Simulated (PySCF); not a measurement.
Compound: C2H3BN2O2S.
SMILES with atom numbers: `[OH:1][B:2]([OH:3])[c:4]1[n:5][cH:6][s:7][n:8]1` (hydrogens: H9 on O1; H10 on O3; H11 on C6)

Structure used (PBE0-D3(BJ)/def2-SVP), in Å, numbered top down from 1:
```xyz
11
C2H3BN2O2S angstrom
O      1.9414   -0.1286    1.1119
B      1.3045    0.0530   -0.0703
O      1.9839    0.2537   -1.2177
C     -0.2800    0.0254   -0.0722
N     -1.0808    0.2035   -1.1676
C     -2.3254    0.1168   -0.8077
S     -2.5050   -0.1828    0.8784
N     -0.8654   -0.1902    1.0926
H      1.2898   -0.2589    1.8153
H      2.9365    0.2425   -1.0719
H     -3.1742    0.2217   -1.4882
```

Computed with PySCF at wB97X-D/def2-SVPD, non-relativistic, on one gas-phase PBE0-D3(BJ)/def2-SVP geometry that isn't relaxed in the solvent. The solvent is an IEF-PCM continuum (van der Waals radii × 1.2), and excitations are vertical TDDFT with non-equilibrium linear response and a frozen core. Only the electrostatic response of the medium enters.

Gas-phase singlets (H = HOMO, L = LUMO):

| state | E (eV) | λ (nm) | f | leading configurations |
| --- | --- | --- | --- | --- |
| S1 | 5.050 | 246 | 0.001 | H-1→L 97% |
| S2 | 5.839 | 212 | 0.118 | H→L 86% |
| S3 | 6.016 | 206 | 0.001 | H-3→L 83%, H-1→L+2 8% |
| S4 | 6.375 | 194 | 0.000 | H→L+1 84% |
| S5 | 6.487 | 191 | 0.009 | H-2→L 78%, H→L+2 12% |

**Question.** How does the list change in methanol (ε = 32.61)?

**Answer.** 
```
state  E (eV)  λ (nm)      f  leading configurations  change by rank (eV)
   S1   5.268     235  0.001               H-1→L 96%               +0.218
   S2   5.790     214  0.165                 H→L 89%               -0.049
   S3   6.064     204  0.002               H-3→L 86%               +0.048
   S4   6.477     191  0.000    H→L+1 48%, H→L+3 29%               +0.102
   S5   6.486     191  0.007    H-2→L 74%, H→L+2 16%               -0.001
```

**Question.** What are the lowest 5 singlets in acetonitrile (ε = 35.69)?

**Answer.** 
```csv
state,E (eV),λ (nm),f,leading configurations,change by rank (eV)
S1,5.269,235,0.001,H-1→L 96%,+0.219
S2,5.788,214,0.167,H→L 89%,-0.051
S3,6.064,204,0.002,H-3→L 86%,+0.048
S4,6.477,191,0.000,"H→L+1 46%, H→L+3 29%",+0.102
S5,6.486,191,0.007,"H-2→L 74%, H→L+2 16%",-0.001
```

**Question.** The ground-state energy changes by -0.399 eV from gas to acetonitrile. By how much does the total energy of gas-phase S1 change?

**Answer.** E(S1) = E(S0) + excitation energy, so it changes by -0.399 + 0.219 = -0.180 eV: it is lowered less than the ground state, which is what a blue shift means. This is the vertical state, with the slow part of the continuum still set for S0.

**Question.** How do the frontier levels move from gas to acetonitrile?

**Answer.** 
| orbital | gas (eV) | solvent (eV) | change (eV) | Löwdin shares, gas | Löwdin shares, solvent |
| --- | --- | --- | --- | --- | --- |
| LUMO+2 | 1.47 | 1.50 | +0.03 | N5 27 %, C6 18 %, C4 13 %, B2 13 % | N5 20 %, S7 19 %, C6 16 %, B2 15 % |
| LUMO+1 | 1.30 | 1.49 | +0.19 | S7 70 %, N8 11 %, C6 7 % | S7 37 %, B2 20 %, C6 9 %, N5 9 % |
| LUMO | -0.04 | 0.03 | +0.07 | S7 23 %, N8 23 %, C6 20 %, C4 15 % | N8 23 %, S7 23 %, C6 19 %, C4 15 % |
| HOMO | -10.13 | -10.04 | +0.09 | S7 39 %, C4 19 %, N8 15 %, C6 14 % | S7 39 %, C4 19 %, N8 15 %, C6 15 % |
| HOMO-1 | -10.38 | -10.52 | -0.14 | N5 58 %, N8 13 %, S7 12 %, C6 7 % | N5 56 %, N8 14 %, S7 13 %, C6 7 % |
| HOMO-2 | -11.07 | -11.07 | 0.00 | N5 30 %, N8 27 %, C6 17 %, S7 14 % | N5 30 %, N8 27 %, C6 16 %, S7 14 % |
| HOMO-3 | -11.35 | -11.33 | +0.02 | N8 48 %, S7 12 %, C4 11 %, C6 8 % | N8 48 %, S7 13 %, C4 11 %, C6 10 % |

The HOMO–LUMO gap goes from 10.09 to 10.07 eV. Rows go by rank; for LUMO+1 and LUMO+2 the atom shares or the degeneracy differ between the runs, so the row needn't follow one orbital. Shares within a degenerate set are those of one arbitrary member.

Note: wB97X-D ran without an empirical dispersion term, which enters the total energy and its gradient alone.

Run times: 3 timed runs behind this (TDDFT wB97X-D/def2-SVPD; inputs of 11 atoms) took 28 to 32 s of wall time each, on one thread (processor not recorded).
